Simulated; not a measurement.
`C[As]([SiH3])[Ga]([NH2])[Br]` + H₂ → `[NH2][GaH][Br]` + `C[AsH][SiH3]` at 400 K and 1 bar (hydrogenolysis of a Ga–As bond).

Gas-phase electronic energies from the program, PBE0-D4/def2-TZVP geometries. CCSD(T)/CBS is the MP2 limit (def2-TZVPP, def2-QZVPP) plus CCSD(T) − MP2 in def2-TZVPP, frozen cores. This one scheme is used for every species. For As, Br, Ga outer-core shells are correlated without core-valence functions, which leaves a few kJ/mol of doubt a bond. Scalar relativity is left out up to krypton. Each species was taken in one conformer, which may not be the lowest.

```json
{"species": "`C[As]([SiH3])[Ga]([NH2])[Br]`", "CCSD(T)/CBS energy (Eh)": "-7119.03713", "H − E (kJ/mol)": "289.0", "S (J/(mol·K))": "548.1"}
{"species": "H₂", "CCSD(T)/CBS energy (Eh)": "-1.17544", "H − E (kJ/mol)": "38.0", "S (J/(mol·K))": "139.0"}
{"species": "`[NH2][GaH][Br]`", "CCSD(T)/CBS energy (Eh)": "-4553.84396", "H − E (kJ/mol)": "112.1", "S (J/(mol·K))": "344.5"}
{"species": "`C[AsH][SiH3]`", "CCSD(T)/CBS energy (Eh)": "-2566.34647", "H − E (kJ/mol)": "213.8", "S (J/(mol·K))": "363.9"}
```

H − E and S are ideal-gas, rigid-rotor, harmonic terms from PBE0-D4/def2-TZVP, for one conformer and one mirror image of each species. For small species the MP2-based limit differs from directly extrapolated CCSD(T) by up to some mEh (0.8 for H₂); such offsets cancel only in part. 1 Eh = 2625.50 kJ/mol, R = 8.31446 J/(mol·K).

Task: By hand: ΔE, ΔH, ΔS and ΔG.

Result: ΔE = (-4553.84396) + (-2566.34647) − (-7119.03713) − (-1.17544) = 0.02214 Eh = 58.1 kJ/mol. Δ(H − E) = 112.1 + 213.8 − 289.0 − 38.0 = -1.1, so ΔH = 57.0 kJ/mol. ΔS = 344.5 + 363.9 − 548.1 − 139.0 = 21.3 J/(mol·K). ΔG = 57.0 − 400 × (21.3)/1000 = 48.5 kJ/mol.

Task: By hand: the equilibrium constant, and the temperature at which ΔG would vanish if ΔH and ΔS stayed fixed.

Result: log₁₀ K = −ΔG/(RT ln 10) = -6.3. ΔG = 0 at ΔH/ΔS = 2676 K, far beyond where these terms or the molecules hold.

ΔH outweighs TΔS. A doubt of 5 kJ/mol in ΔE shifts log₁₀ K by 0.7 here. Other conformers and mirror images would add mixing entropy, several J/(mol·K) or more a flexible species. Modes under 60 cm⁻¹, often nearly free rotors, make the harmonic entropy too high. These are equilibria of isolated gas molecules and say nothing of rates. Largest T1 diagnostic: 0.011 (customary marks: 0.02 for closed shells, 0.045 for open ones).

Wall times of runs on species here (2 to 14 atoms): CCSD(T)/def2-QZVPP single point, 0.15 s on 2 threads; MP2/def2-QZVPP single point (3 runs), 12 to 20 s each on 2 to 4 threads, plus one NVIDIA H100 GPU for one of the runs; PBE0-D4/def2-TZVP relaxation (4 runs), 0.15 to 57 s each on 2 to 4 threads, plus one NVIDIA H100 GPU for one of the runs; PBE0-D4/def2-TZVP vibrational analysis (4 runs), 0.15 s to 2.4 min each on 2 to 4 threads, plus one NVIDIA H100 GPU for one of the runs. They ran on AMD EPYC 7R13 or Arm Neoverse V2 (where recorded). Some hosts and some GPUs were shared, and the program was a development build.
